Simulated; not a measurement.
Consider the isomerisation: `CS[SiH](O)S` → `OCS[SiH2]S`.

Computed with an electronic-structure code on PBE0-D4/def2-TZVP structures; ΔE is electronic, products minus reactants. CBS: MP2 limit from def2 TZ/QZ plus the TZ coupled-cluster correction, frozen cores. One conformer a species, not always the lowest.

`CS[SiH](O)S`:

```xyz
11

C    -1.668    0.987   -0.395
S    -0.603    0.544    1.012
Si    0.950   -0.442   -0.039
O     0.561   -1.915   -0.645
S     2.543   -0.694    1.357
H    -2.084    0.097   -0.865
H    -2.480    1.593    0.005
H    -1.117    1.574   -1.130
H     1.306    0.345   -1.241
H     0.269   -2.577   -0.014
H     2.323    0.487    1.957
```

`OCS[SiH2]S`:

Cartesian coordinates in Å:
```
O -1.651 0.630 -1.196
C -0.601 1.360 -0.676
S 1.074 0.713 -1.127
Si 1.282 -0.705 0.422
S -0.383 -2.081 0.382
H -1.650 -0.240 -0.774
H -0.638 1.450 0.416
H -0.639 2.358 -1.111
H 2.566 -1.404 0.187
H 1.255 -0.089 1.774
H -0.616 -1.990 1.702
```

```tsv
level	ΔE (kcal/mol)
HF/def2-TZVPP	46.0
CCSD/def2-TZVPP	43.9
```

**Question.** What does CCSD(T)/CBS give? (Best estimate.)

**Answer.** The calculation gave: +43.8 kcal/mol. The listed levels differ from it by 2.2, 0.1 kcal/mol.

Largest T1 diagnostic among the species: 0.012.

From PBE to PBE0 (25 % exact exchange), in def2-TZVPP and without D4, ΔE moves by +1.9 kcal/mol. In def2-TZVPP, CCSD(T) changes the Hartree–Fock value by −2.9 kcal/mol (the triples alone add −0.8 kcal/mol) and MP2 changes it by −1.0 kcal/mol.

CCSD(T)/CBS has its own doubt, a few kJ/mol and more with outer-core shells, so smaller differences from it don't rank the levels.

Wall times of runs on species here (11 atoms): PBE0-D4/def2-TZVPP single point (2 runs), 3 to 4.1 s each; PBE0-D4/def2-TZVP relaxation (2 runs), 42 to 51 s each; CCSD(T)/def2-TZVPP single point (2 runs), 1.7 to 3.3 min each. They ran on 4 threads of Arm Neoverse V1 or Intel Xeon Platinum 8488C. The hosts were shared, so the times are rough. The program was a development build.
